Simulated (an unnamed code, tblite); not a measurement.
Removing an electron: Al(NHMe2)Me3 (C₅H₁₆AlN). The state is a singlet with charge 0. Geometry: PBE0-D4/def2-SVP. The unnamed code, gas phase; energy differences of separate SCF runs; the oxidised species was run as a doublet alone.

```tsv
atom	x (Å)	y (Å)	z (Å)
Al1	-0.076	0.485	0.786
N2	0.497	-0.678	-0.858
C3	0.472	0.074	-2.114
C4	-0.257	-1.930	-0.939
H5	1.469	-0.903	-0.637
H6	1.100	0.969	-2.019
H7	-0.558	0.399	-2.317
H8	0.825	-0.535	-2.964
H9	0.094	-2.568	-1.769
H10	-0.163	-2.478	0.008
H11	-1.320	-1.699	-1.097
C12	-1.985	0.861	0.392
H13	-2.400	1.516	1.180
H14	-2.626	-0.038	0.380
H15	-2.151	1.397	-0.560
C16	1.196	2.004	0.620
H17	2.250	1.688	0.509
H18	1.165	2.616	1.540
H19	0.971	2.694	-0.211
C20	0.312	-0.783	2.268
H21	1.329	-1.215	2.225
H22	-0.399	-1.625	2.343
H23	0.256	-0.252	3.236
```

The xTB rows come from tblite.

Task: Estimate orbital energies and vertical ionisation energies at: GFN1-xTB; GFN2-xTB; PBE0-D4/def2-TZVP; BHLYP-D4/def2-TZVP.

Result: 
```json
{"level": "GFN1-xTB", "−HOMO (eV)": "10.33", "vertical IE (eV)": "13.00", "−LUMO (eV)": "4.23", "HOMO–LUMO gap (eV)": "6.10"}
{"level": "GFN2-xTB", "−HOMO (eV)": "9.03", "vertical IE (eV)": "11.79", "−LUMO (eV)": "1.90", "HOMO–LUMO gap (eV)": "7.13"}
{"level": "PBE0-D4/def2-TZVP", "−HOMO (eV)": "6.77", "vertical IE (eV)": "8.64", "−LUMO (eV)": "-0.39", "HOMO–LUMO gap (eV)": "7.15"}
{"level": "BHLYP-D4/def2-TZVP", "−HOMO (eV)": "7.96", "vertical IE (eV)": "8.81", "−LUMO (eV)": "-1.01", "HOMO–LUMO gap (eV)": "8.97"}
```

Run but left out: PBE-D4/def2-TZVP (charge +1 doublet: an occupied level 0.26 eV above an empty one).  Raw xTB energy differences between charge states are shifted by several eV; the methods need an empirical correction for them.

Wall-clock times with 23 atoms in the input: PBE0-D4/def2-TZVP single point in the unnamed code (2 runs), 1.9 to 3 s each on one NVIDIA H100 GPU, with 2 threads; BHLYP-D4/def2-TZVP single point in the unnamed code (2 runs), 1.8 to 5.5 s each on one NVIDIA H100 GPU, with 2 threads. They ran on 2 threads of AMD EPYC 7R13, plus one NVIDIA H100 GPU. Each time covers all that its run computed. The hosts and some GPUs were shared with other jobs. The unnamed code was a development build.
